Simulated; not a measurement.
Computed with an electronic-structure code on PBE0-D4/def2-TZVP structures; ΔE is electronic, products minus reactants. CCSD(T)/CBS adds triple-zeta CCSD(T) − MP2 to the extrapolated MP2 energy (def2 sets, frozen cores). DFT in def2-TZVPP. B3LYP here is the variant with VWN-RPA as its local correlation; programs differ in this. For Se outer-core shells are correlated without core-valence functions, which leaves a few kJ/mol of doubt a bond. Scalar relativity is left out up to krypton. Each species was taken in one conformer, which may not be the lowest.

Reaction (formal exchange of groups at the Se–C bond): `O=C([SeH])O[SiH3]` + `C=CCN` → `C=C([SeH])CN` + `O=CO[SiH3]`

| level | ΔE (kcal/mol) | difference from CCSD(T)/CBS |
| --- | --- | --- |
| PBE-D4 | 0.4 | 0.8 |
| r2SCAN-D4 | 1.0 | 1.4 |
| B3LYP-D4 | 0.9 | 1.3 |
| ωB97M-V | 0.3 | 0.7 |
| B3LYP | 2.0 | 2.4 |
| HF/def2-TZVPP | 2.0 | 2.4 |
| MP2/def2-TZVPP | -1.8 | -1.4 |
| SCS-MP2/def2-TZVPP | -0.9 | -0.5 |
| HF/def2-QZVPP | 2.2 | 2.6 |
| MP2/def2-QZVPP | -1.6 | -1.2 |
| CCSD(T)/CBS | -0.4 | 0 |

Largest T1 diagnostic among the species: 0.016.

In def2-TZVPP, CCSD(T) changes the Hartree–Fock value by −2.5 kcal/mol (the triples alone add −0.3 kcal/mol) and MP2 changes it by −3.8 kcal/mol. The D4 term adds −1.1 kcal/mol with B3LYP and −0.6 kcal/mol with PBE0; it sums over pairs of atoms, weighted by their polarisabilities, and B3LYP, whose exchange is more repulsive, gets the larger term.

CCSD(T)/CBS has its own doubt, a few kJ/mol and more with outer-core shells, so smaller differences from it don't rank the levels.

Wall times of runs on species here (8 to 12 atoms): PBE-D4/def2-TZVPP single point (4 runs), 2 to 4.1 s each; r2SCAN-D4/def2-TZVPP single point (4 runs), 3.1 to 9 s each; MP2/def2-QZVPP single point (4 runs), 14 to 46 s each; CCSD(T)/def2-TZVPP single point (4 runs), 48 s to 7.2 min each. They ran on 2 to 4 threads of various Arm Neoverse processors (where recorded). Some hosts were shared with other jobs. The program was a development build.
